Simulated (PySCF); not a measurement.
Cost against size for one kind of job: GIAO PBE0/pcSseg-1 NMR shielding, non-relativistic, gas phase (PySCF 2.14.0, density-fitted response routines); work: shieldings, ring-centre shieldings, charges and field gradients. Hardware: Arm Neoverse N1, one thread, no GPU, on a shared host. Other jobs ran on the host; a repeat could differ by tens of per cent or more. Peak memory is the resident size of the whole Python process, interpreter and libraries included.

| species (SMILES) | atoms | electrons | basis functions | SCF cycles | wall time | peak memory |
| --- | --- | --- | --- | --- | --- | --- |
| NB(F)n1cccc1 | 14 | 58 | 166 | 13 | 38 s | 0.74 GiB |
| F[C@@H]1OC[C@@]12[C@H](Br)[C@@H]2F | 14 | 96 | 202 | 12 | 69 s | 1.0 GiB |
| FCC1=C[C@@H](Br)[C@H](F)O1 | 14 | 96 | 202 | 12 | ? | ? |
| C=C[C@@]1(F)OC[C@]1(F)Br | 14 | 96 | 202 | 12 | ? | ? |
| C[C@@H]1C[C@H](C)[AsH2+][GaH2-]1 | 21 | 108 | 237 | 12 | ? | ? |

Task: Estimate the withheld figures.

Result: `FCC1=C[C@@H](Br)[C@H](F)O1`: 68 s, 0.85 GiB; `C=C[C@@]1(F)OC[C@]1(F)Br`: 68 s, 1.0 GiB; `C[C@@H]1C[C@H](C)[AsH2+][GaH2-]1`: 2.0 min, 1.1 GiB.

Task: Which species took longest, and how many times the shortest run?

Result: `C[C@@H]1C[C@H](C)[AsH2+][GaH2-]1`, at 2.0 min: about 3.2 times the shortest (38 s).
